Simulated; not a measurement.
Values are calculated unless marked as measured or tabulated.
I+, configuration [Kr] 4d10 5s2 5p4 (the NIST ground configuration).

Code: a radial shooting solver on a logarithmic mesh with Libxc functionals. Model: Dirac Kohn-Sham, OLYP, spin-unpolarised, spherical densities, point nucleus; open shells are shared between the two j in proportion to 2j + 1.

Energy parts (eV):
part                       energy
total                 -193781.779
kinetic                205407.231
electron-nucleus      -470457.532
Hartree                 76279.765
exchange-correlation    -5011.244

Orbitals (lengths in bohr, moments of r in powers of bohr; <r^-3> diverges for s and p1/2; r(90%) holds 90 % of the orbital's charge):
orbital     occ.  eigenvalue (eV)     <r^2>  <r^-3>  r(90%)  small-component weight
1s1/2          2        -32967.78  0.001005       -  0.0490                3.81e-02
2s1/2          2        -5104.353   0.01613       -   0.181                8.15e-03
2p1/2          2        -4790.138   0.01193       -   0.162                8.17e-03
2p3/2          4        -4491.476   0.01321    5230   0.169                7.76e-03
3s1/2          2        -1038.718    0.1126       -   0.461                2.42e-03
3p1/2          2        -908.8627    0.1073       -   0.457                2.36e-03
3p3/2          4        -852.5771    0.1154    1007   0.473                2.24e-03
3d3/2          4        -624.1066   0.09699   161.4   0.450                2.13e-03
3d5/2          6        -612.2468   0.09933   149.2   0.455                2.09e-03
4s1/2          2        -190.4853    0.6177       -    1.07                6.90e-04
4p1/2          2        -145.1238    0.6790       -    1.13                6.28e-04
4p3/2          4        -134.1526    0.7291   196.6    1.17                5.93e-04
4d3/2          4         -61.2135    0.9713   24.03    1.39                4.52e-04
4d5/2          6         -59.4862    0.9957   22.01    1.41                4.42e-04
5s1/2          2         -26.1437     4.150       -    2.78                1.21e-04
5p1/2    1.33333         -16.0194     5.795       -    3.33                8.73e-05
5p3/2    2.66667         -14.8705     6.310   20.41    3.48                8.05e-05

The highest occupied level is 5p3/2 at -14.870 eV. The density falls to 0.001 e/bohr^3 at r = 4.19 bohr. Summed over all electrons, <r^2> = 50.22 bohr^2, which gives a Langevin (diamagnetic) susceptibility term of -39.8 x 10^-6 cm^3/mol.

Cost: the run behind this needed 0.15 s of wall time on one thread (processor not recorded).
